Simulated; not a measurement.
**Energy profile**

The step: SiH₂Cl₂ ([Cl][SiH2][Cl]) + CH₄ → CH₅ClSi ([CH3][SiH2][Cl]) + HCl; bonds formed: Si1–C7, Cl2–H6; bonds broken: Si1–Cl2, H6–C7 (atoms numbered as in the saddle structure below).

Si1  (-0.348, -0.802, -0.530)
Cl2  (0.919, -1.717, 1.389)
H3  (0.722, -1.406, -1.325)
H4  (-1.499, -1.410, 0.140)
Cl5  (-1.360, 0.240, -2.062)
H6  (0.552, -0.087, 0.837)
C7  (0.235, 1.021, 0.359)
H8  (0.813, 1.341, 1.238)
H9  (-0.775, 1.409, 0.475)
H10  (0.740, 1.411, -0.522)
(Å)

Electronic energies by CCSD(T) at an estimated basis limit (MP2 extrapolated from triple and quadruple zeta, plus CCSD(T) − MP2 in triple zeta), on PBE0-D4/def2-TZVP structures; CH6Cl2Si, closed shell; no counterpoise correction. Program: an electronic-structure code. Basis: def2-TZVPP and def2-QZVPP. Cores are frozen in the correlated methods. Extrapolation: Hartree–Fock as exp(−7.88 √X), correlation as X^−2.97.

(1) Give the profile in kcal/mol, counted from the separated reactants. (Judge from chemistry; the value comes from the calculation.)

No T1 diagnostic of these runs exceeds 0.010.

## Answers

(1) The calculation gives:
| point | kcal/mol |
| --- | --- |
| separated: SiH2Cl2 (linked as [Cl][SiH2][Cl]; Si1, Cl2, H3, H4, Cl5; singlet) + CH4 (H6, C7, H8, H9, H10; singlet) | 0.00 |
| start structure | -0.84 |
| saddle | 61.62 |
| end structure | 21.31 |
| separated: CH5ClSi (linked as [CH3][SiH2][Cl]; Si1, H3, H4, Cl5, C7, H8, H9, H10; singlet) + HCl (Cl2, H6; singlet) | 22.87 |

For scale, one of the runs: CCSD(T)/def2-TZVPP, 241 basis functions, launched by `dft run in.yaml --threads 4 --pin off --events-out ev --progress --plain --max-ram 9574MiB`. Hardware: 4 CPU threads of an Arm Neoverse V2, shared host. Wall time 85 s; peak host memory 4.3 GiB.
